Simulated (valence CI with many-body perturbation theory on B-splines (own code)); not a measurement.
## Energy levels of Fl32+

Calculated by relativistic CI+MBPT: four valence electrons over a frozen Dirac-Fock core [Xe] 4f14 5d10, radial functions for each j: 7 s, 7 p, 7 d, 7 f, 4 g, 2 h, with the one-electron correlation potential Σ1 (screened to all orders), the two-electron term Σ2, the three-electron term Σ3, Breit, model QED; selected single and double excitations, second order for the rest, scaled by the run's own slope (own B-spline code, finite nucleus).

No measured spectrum was set against this ion. As an estimate, large intervals hold to a few tenths of a per cent, small ones and those within an open d or f shell to about a per cent. The start configuration was taken from a lighter ion of the sequence.

Levels 46 to 90 of 193, with energies above the lowest level, (5f5/2^4) J=4. "Leading %" is the weight of the configuration and term that name the level; weights of strongly mixed levels are sums over their largest components and can fall short. In the jj column 3d3/2^4 stands for four electrons in 3d with j = 3/2.

| No. | Configuration | Term | J | E (cm⁻¹) | Leading % | Second component | g | Leading jj |
| --- | --- | --- | --- | --- | --- | --- | --- | --- |
| 46 | 5f⁴ | ³D | 3 | 182460 | 37 | 37 % 5f⁴ ³F | 1.126 | 5f5/2^2 5f7/2^2 (89 %) |
| 47 | 5f³6s | ⁵I° | 5 | 183790 | 58 | 16 % 5f³6s ³I° | 0.941 | 5f5/2^2 5f7/2 6s (93 %) |
| 48 | 5f⁴ | ³I | 7 | 184360 | 39 | 31 % 5f⁴ ¹K | 1.044 | 5f5/2^2 5f7/2^2 (96 %) |
| 49 | 5f⁴ | ¹I | 6 | 186720 | 31 | 31 % 5f⁴ ³H | 1.069 | 5f5/2^2 5f7/2^2 (89 %) |
| 50 | 5f⁴ | ¹N | 10 | 193110 | 52 | 47 % 5f⁴ ³M | 1.044 | 5f5/2^2 5f7/2^2 (96 %) |
| 51 | 5f⁴ | ³H | 4 | 193390 | 39 | 28 % 5f⁴ ³F | 1.099 | 5f5/2^2 5f7/2^2 (98 %) |
| 52 | 5f⁴ | ³K | 6 | 196740 | 38 | 31 % 5f⁴ ⁵G | 1.078 | 5f5/2^2 5f7/2^2 (93 %) |
| 53 | 5f³6s | ³G° | 4 | 196740 | 33 | 21 % 5f³6s ⁵I° | 0.958 | 5f5/2^2 5f7/2 6s (95 %) |
| 54 | 5f⁴ | ³I | 5 | 197320 | 34 | 18 % 5f⁴ ¹H | 1.046 | 5f5/2^2 5f7/2^2 (78 %) |
| 55 | 5f³6s | ⁵F° | 2 | 201040 | 42 | 26 % 5f³6s ⁵S° | 1.315 | 5f5/2^2 5f7/2 6s (97 %) |
| 56 | 5f⁴ | ³H | 5 | 201410 | 45 | 20 % 5f⁴ ³G | 1.092 | 5f5/2^2 5f7/2^2 (89 %) |
| 57 | 5f⁴ | ⁵D | 2 | 201640 | 42 | 23 % 5f⁴ ³F | 1.180 | 5f5/2^2 5f7/2^2 (89 %) |
| 58 | 5f³6s | ⁵F° | 3 | 201950 | 49 | 21 % 5f³6s ⁵G° | 1.097 | 5f5/2^2 5f7/2 6s (98 %) |
| 59 | 5f³6s | ³I° | 5 | 203100 | 42 | 27 % 5f³6s ³G° | 1.059 | 5f5/2^2 5f7/2 6s (99 %) |
| 60 | 5f⁴ | ³G | 4 | 203610 | 52 | 22 % 5f⁴ ³H | 1.006 | 5f5/2^2 5f7/2^2 (93 %) |
| 61 | 5f⁴ | ³G | 3 | 203820 | 32 | 23 % 5f⁴ ⁵D | 1.070 | 5f5/2^2 5f7/2^2 (91 %) |
| 62 | 5f⁴ | ³F | 3 | 204350 | 42 | 26 % 5f⁴ ³G | 1.078 | 5f5/2^2 5f7/2^2 (86 %) |
| 63 | 5f³6s | ⁵I° | 7 | 207730 | 39 | 38 % 5f³6s ³K° | 1.086 | 5f5/2^2 5f7/2 6s (89 %) |
| 64 | 5f⁴ | ⁵D | 0 | 209110 | 54 | 25 % 5f⁴ ¹S |  | 5f5/2^2 5f7/2^2 (92 %) |
| 65 | 5f⁴ | ¹L | 8 | 209770 | 51 | 44 % 5f⁴ ³K | 1.051 | 5f5/2^2 5f7/2^2 (98 %) |
| 66 | 5f³6s | ⁵F° | 1 | 212600 | 35 | 21 % 5f³6s ⁵D° | 0.975 | 5f5/2^2 5f7/2 6s (95 %) |
| 67 | 5f⁴ | ³K | 7 | 213060 | 58 | 38 % 5f⁴ ³I | 1.064 | 5f5/2^2 5f7/2^2 (95 %) |
| 68 | 5f³6s | ³K° | 6 | 213530 | 60 | 31 % 5f³6s ³I° | 0.927 | 5f5/2^2 5f7/2 6s (98 %) |
| 69 | 5f³6s | ³F° | 2 | 214990 | 27 | 22 % 5f³6s ⁵S° | 1.117 | 5f5/2^2 5f7/2 6s (94 %) |
| 70 | 5f³6s | ¹G° | 4 | 215270 | 31 | 30 % 5f³6s ⁵F° | 1.109 | 5f5/2^2 5f7/2 6s (93 %) |
| 71 | 5f³6s | ³G° | 3 | 216990 | 37 | 15 % 5f³6s ⁵G° | 1.023 | 5f5/2^2 5f7/2 6s (95 %) |
| 72 | 5f³6s | ⁵G° | 4 | 219600 | 54 | 15 % 5f³6s ³G° | 1.146 | 5f5/2^2 5f7/2 6s (94 %) |
| 73 | 5f⁴ | ³F | 3 | 221880 | 33 | 27 % 5f⁴ ³G | 1.051 | 5f5/2^2 5f7/2^2 (89 %) |
| 74 | 5f⁴ | ³H | 5 | 222270 | 44 | 24 % 5f⁴ ³G | 1.037 | 5f5/2^2 5f7/2^2 (85 %) |
| 75 | 5f³6s | ³K° | 8 | 223010 | 43 | 24 % 5f³6s ³L° | 1.100 | 5f5/2^2 5f7/2 6s (90 %) |
| 76 | 5f³6s | ⁵D° | 0 | 223520 | 69 | 31 % 5f³6s ³P° |  | 5f5/2^2 5f7/2 6s (100 %) |
| 77 | 5f⁴ | ³K | 7 | 224350 | 49 | 34 % 5f⁴ ⁵I | 1.058 | 5f5/2 5f7/2^3 (92 %) |
| 78 | 5f⁴ | ¹I | 6 | 224820 | 43 | 31 % 5f⁴ ³I | 1.039 | 5f5/2^2 5f7/2^2 (91 %) |
| 79 | 5f³6s | ⁵G° | 3 | 224950 | 23 | 22 % 5f³6s ³G° | 1.041 | 5f5/2^2 5f7/2 6s (94 %) |
| 80 | 5f⁴ | ³G | 4 | 226370 | 33 | 25 % 5f⁴ ³F | 1.048 | 5f5/2^2 5f7/2^2 (88 %) |
| 81 | 5f⁴ | ³P | 2 | 228410 | 36 | 26 % 5f⁴ ³D | 1.136 | 5f5/2^2 5f7/2^2 (86 %) |
| 82 | 5f³6s | ⁵D° | 2 | 228420 | 43 | 28 % 5f³6s ³F° | 1.137 | 5f5/2^2 5f7/2 6s (99 %) |
| 83 | 5f³6s | ³L° | 7 | 228840 | 52 | 30 % 5f³6s ¹K° | 0.949 | 5f5/2^2 5f7/2 6s (98 %) |
| 84 | 5f³6s | ⁵D° | 1 | 230890 | 39 | 23 % 5f³6s ¹P° | 1.287 | 5f5/2^2 5f7/2 6s (99 %) |
| 85 | 5f⁴ | ⁵I | 8 | 231230 | 45 | 25 % 5f⁴ ¹L | 1.092 | 5f5/2 5f7/2^3 (90 %) |
| 86 | 5f⁴ | ³P | 1 | 231750 | 51 | 34 % 5f⁴ ³D | 1.142 | 5f5/2^2 5f7/2^2 (87 %) |
| 87 | 5f³6s | ³H° | 6 | 233360 | 42 | 20 % 5f³6s ³I° | 1.131 | 5f5/2^2 5f7/2 6s (95 %) |
| 88 | 5f³6s | ³H° | 5 | 234060 | 34 | 30 % 5f³6s ³I° | 1.042 | 5f5/2^2 5f7/2 6s (93 %) |
| 89 | 5f³6s | ³G° | 3 | 236350 | 47 | 24 % 5f³6s ⁵D° | 1.044 | 5f5/2^2 5f7/2 6s (98 %) |
| 90 | 5f⁴ | ³H | 4 | 237420 | 29 | 27 % 5f⁴ ³G | 0.991 | 5f5/2^2 5f7/2^2 (56 %) |

Where two levels of one J and parity lie close, their mixing, g and order are uncertain.

Timing: the calculation behind this took 2.9 min (wall time) on one thread of Intel Xeon at 2.3 GHz. The host was shared, so the time is rough.
